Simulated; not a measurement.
Values are calculated unless marked as measured or tabulated.
Exchange energies: the exact (Fock) value of the Kohn-Sham orbitals and density-functional approximations, as 100 (|E| - |E exact|)/|E exact|, negative where the magnitude is too small. Species: Sc10+ [Ne] 3s1; Li2+ 1s1; Ge2+ [Ar] 3d10 4s2; Au [Xe] 4f14 5d10 6s1. Code: a radial shooting solver on a logarithmic mesh with Libxc functionals. Model: non-relativistic Kohn-Sham, exchange-only B88, spin-polarised, spherical densities, point nucleus. Every spin shell is full or empty, so the densities are truly spherical. Functionals are evaluated on that one density, not self-consistently.

functional          Sc10+       Li2+      Ge2+        Au
exact (hartree)  -32.1748  -0.932651  -76.8223  -338.019
LDA                 -8.16     -14.17     -5.63     -3.78
PBE                 -0.72      -1.96     -0.21     -0.30
PBEsol              -3.64      -6.23     -2.43     -1.76
revPBE              -0.25      -0.49     0.00     -0.22
PW91                -0.30      -1.66     +0.23     +0.09
PW86                +0.29      -0.20     +0.33     -0.34
OPTX                +0.02      -0.51     +0.97     +1.92
WC                  -1.75      -3.93     -0.82     -0.58
AM05                -7.07     -10.95     -5.13     -3.58
APBE                +0.41      -0.41     +0.68     +0.29
TPSS                +0.09      +0.07     +0.15     -0.38
r2SCAN              -0.04      +0.07     +0.12     -0.15
TASK                -2.74      +0.07     -2.44     -1.81

Timing: 4 timed runs behind this needed 0.04 to 0.24 s of wall time each, on one thread (processor not recorded).
